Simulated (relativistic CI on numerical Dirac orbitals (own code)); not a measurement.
Bh42+: q coefficients and field-shift factors

Calculated at this level of theory: Dirac-Coulomb-Breit CI, separate exchange-only KLI orbitals for each configuration, derivatives by finite differences, unscaled Slater integrals, QED left out (own radial code, finite nucleus).

Configurations in the expansion (outside the closed core [Kr] 4d10 4f14): 5s2 5p3, 5s 5p4, 5s2 5p2 5d, 5p5, 5s2 5p 5d2, 5s2 5p2 5f, 5s 5p3 5d, 5s2 5p 5f2. Levels of other configurations are missing.

With x = (α/α₀)² − 1 an excitation energy changes as ω = ω₀ + qx; K = 2q/ω₀ is the relative enhancement. Terms are leading LS components, so labels can repeat. The field-shift factor is F = δν/δ⟨r²⟩ for the transition from the lowest level.

Lowest level 5s2 5p3 2P°_3/2.

```
             Level  ω₀ (cm⁻¹)   q (cm⁻¹)      K  F (GHz/fm²)
 5s2 5p2 5d 2D_3/2    1246601      70960  0.114          183
   5s2 5p3 4S°_3/2    1530647  2.589e+06   3.38        -3630
   5s2 5p3 2D°_5/2    1565310   2.58e+06    3.3        -3620
 5s2 5p2 5d 2D_5/2    1569533     364200  0.464          192
   5s2 5p3 2P°_1/2    1612789  2.585e+06   3.21        -3620
     5s 5p4 4P_5/2    2369872   2.81e+06   2.37       -18700
     5s 5p4 2S_1/2    2478278  2.813e+06   2.27       -18500
     5s 5p4 2P_3/2    2489188   2.79e+06   2.24       -17900
 5s2 5p2 5d 4F_5/2    2775261   2.66e+06   1.92        -3430
 5s2 5p2 5d 4D_1/2    2779729  2.666e+06   1.92        -3460
 5s2 5p2 5d 4F_3/2    2781077  2.667e+06   1.92        -3610
 5s2 5p2 5d 2G_7/2    2812717  2.658e+06   1.89        -3400
 5s2 5p2 5d 2D_5/2    2906861  2.629e+06   1.81        -3500
 5s2 5p2 5d 2D_3/2    2916483  2.628e+06    1.8        -4150
 5s2 5p2 5d 2P_1/2    2924827  2.633e+06    1.8        -3790
 5s2 5p2 5d 4D_7/2    3040078  2.941e+06   1.93        -3350
5s2 5p2 5f 2F°_5/2    3068773     396900  0.259         96.2
 5s2 5p2 5d 2G_9/2    3080565   2.93e+06    1.9        -3330
 5s2 5p2 5d 2P_3/2    3093076  2.963e+06   1.92        -3610
 5s2 5p2 5d 2F_5/2    3104781  2.955e+06    1.9        -3500
   5s2 5p3 2P°_3/2    3149691  5.172e+06   3.28        -7340
5s2 5p2 5f 2F°_7/2    3161239     458000   0.29          211
 5s2 5p2 5d 2D_5/2    3183134  2.932e+06   1.84        -3610
```

At this charge energies of transitions that change n are usually good to better than 1 %, and those within a shell (Δn = 0) to a few per cent.
